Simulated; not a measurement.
# Nudged elastic band run: Ti$_{4}$S$_{8}$F

input.yaml

```yaml
crystal:
  lattice:
    - [6.82, 0.0, 0.0]
    - [-3.41, 5.906293, 0.0]
    - [0.0, 0.0, 15.9]
  atoms:
    - { symbol: Ti, position: [-0.0069499, -0.00426169, 0.15694554] }
    - { symbol: S, position: [0.33518444, 0.17278092, 0.24179308] }
    - { symbol: S, position: [0.16456002, 0.32496615, 0.06628828] }
    - { symbol: Ti, position: [-0.00336309, 0.49517798, 0.14740306] }
    - { symbol: S, position: [0.24595254, 0.69047458, 0.26304156] }
    - { symbol: S, position: [0.16140522, 0.82567899, 0.06621333] }
    - { symbol: Ti, position: [0.50040909, -0.00312772, 0.15652069] }
    - { symbol: S, position: [0.82576504, 0.15446663, 0.24214462] }
    - { symbol: S, position: [0.65821606, 0.32587152, 0.06621797] }
    - { symbol: Ti, position: [0.48532401, 0.47347061, 0.14966443] }
    - { symbol: S, position: [0.94468428, 0.69044142, 0.26332507] }
    - { symbol: S, position: [0.66338982, 0.82959402, 0.06880985] }
    - { symbol: F, position: [0.57930356, 0.65774118, 0.24496601] }
basis:
  ecutwfc: 420.0
kpoints:
  mp_grid: { grid: [4, 4, 1] }
hamiltonian:
  xc: pbesol
scf:
  occupations: { method: gaussian, width: 0.15 }
  lower_state_search: "off"
neb:
  images: 5
  f_tol: 0.03
  initial_path: idpp
  max_iterations: 80
  optimiser: fire
  spring: { min: 2.0, max: 10.0 }
  final_atoms:
    - { symbol: Ti, position: [-0.01467598, -0.02652937, 0.14966443] }
    - { symbol: S, position: [0.44468429, 0.19044144, 0.26332507] }
    - { symbol: S, position: [0.16338983, 0.32959404, 0.06880985] }
    - { symbol: Ti, position: [0.0004091, 0.4968723, 0.15652069] }
    - { symbol: S, position: [0.32576505, 0.65446665, 0.24214462] }
    - { symbol: S, position: [0.15821607, 0.82587154, 0.06621797] }
    - { symbol: Ti, position: [0.49663692, -0.004822, 0.14740306] }
    - { symbol: S, position: [0.74595255, 0.1904746, 0.26304156] }
    - { symbol: S, position: [0.66140523, 0.32567901, 0.06621333] }
    - { symbol: Ti, position: [0.49305011, 0.49573833, 0.15694554] }
    - { symbol: S, position: [0.83518445, 0.67278094, 0.24179308] }
    - { symbol: S, position: [0.66456003, 0.82496617, 0.06628828] }
    - { symbol: F, position: [1.07930357, 1.1577412, 0.24496601] }
  order_check: true
```

Command:

```bash
$ dft run input.yaml --threads 4 --pin off --max-ram 10240MiB --backend cpu --events-out ev --progress --plain --runs-dir out
```

Output, in part (warnings, iteration lines):

```
NEB end point (image 0): max|allowed force component| = 2.529e-2 eV/Å (the criterion of neb.relax_end_points is 1.000e-2)
NEB end point (image 6): max|allowed force component| = 2.529e-2 eV/Å (the criterion of neb.relax_end_points is 1.000e-2)
NEB iter   1: max|band force component| = 1.884e0 eV/Å  barrier→ = 3.1247 eV  barrier← = 3.1247 eV  Δτ_max = 0.0335 Å  (66 SCF iters)
NEB iter   2: max|band force component| = 1.664e0 eV/Å  barrier→ = 2.8221 eV  barrier← = 2.8221 eV  Δτ_max = 0.0630 Å  (41 SCF iters)
NEB iter   3: max|band force component| = 1.451e0 eV/Å  barrier→ = 2.3556 eV  barrier← = 2.3556 eV  Δτ_max = 0.0828 Å  (47 SCF iters)
NEB iter   4: max|band force component| = 1.054e0 eV/Å  barrier→ = 2.0030 eV  barrier← = 2.0030 eV  Δτ_max = 0.0855 Å  (49 SCF iters)
NEB iter   5: max|band force component| = 1.544e0 eV/Å  barrier→ = 1.8416 eV  barrier← = 1.8416 eV  Δτ_max = 0.0861 Å  (51 SCF iters)
NEB iter   6: max|band force component| = 1.636e0 eV/Å  barrier→ = 1.7197 eV  barrier← = 1.7197 eV  Δτ_max = 0.0297 Å  (52 SCF iters)
NEB iter   7: max|band force component| = 1.223e0 eV/Å  barrier→ = 1.6279 eV  barrier← = 1.6279 eV  Δτ_max = 0.0528 Å  (45 SCF iters)
NEB iter   8: max|band force component| = 1.084e0 eV/Å  barrier→ = 1.5063 eV  barrier← = 1.5063 eV  Δτ_max = 0.0646 Å  (47 SCF iters)
[... lines left out ...]
```

The run converged. Beside the main top the profile has a ripple of under 15 meV (maxima at images 2, 5), which may be a very shallow well or noise. By the program's own check the climbing image is a first-order saddle point (lowest curvatures found: -6.17 and 0.60 eV/Å²). Limits of this set-up: coarse k mesh, slab without dipole correction, odd electron count without spin, a typed lattice constant that wasn't relaxed here.

Final band (atoms are numbered from 1 in the order of the input):

| image | path coordinate (Å) | energy (eV) | Ti1–S2 (Å) | Ti1–S8 (Å) | S5–S11 (Å) |
| --- | --- | --- | --- | --- | --- |
| 0 | 0.00 | 0.00 | 2.43 | 2.35 | 2.05 |
| 1 | 1.40 | 0.46 | 2.43 | 2.41 | 2.12 |
| 2 | 2.15 | 1.11 | 2.41 | 2.47 | 2.60 |
| 3 | 2.69 | 0.66 | 2.37 | 2.58 | 3.03 |
| 4 | 3.50 | 0.43 | 2.39 | 2.47 | 3.35 |
| 5 | 4.55 | 0.44 | 2.82 | 2.97 | 3.36 |
| 6 | 5.60 | 0.00 | 3.26 | 3.24 | 3.41 |

The run took 13 min on 4 threads of AMD EPYC 9R05 (Zen 5), on a shared host, peak memory 3.5 GiB.
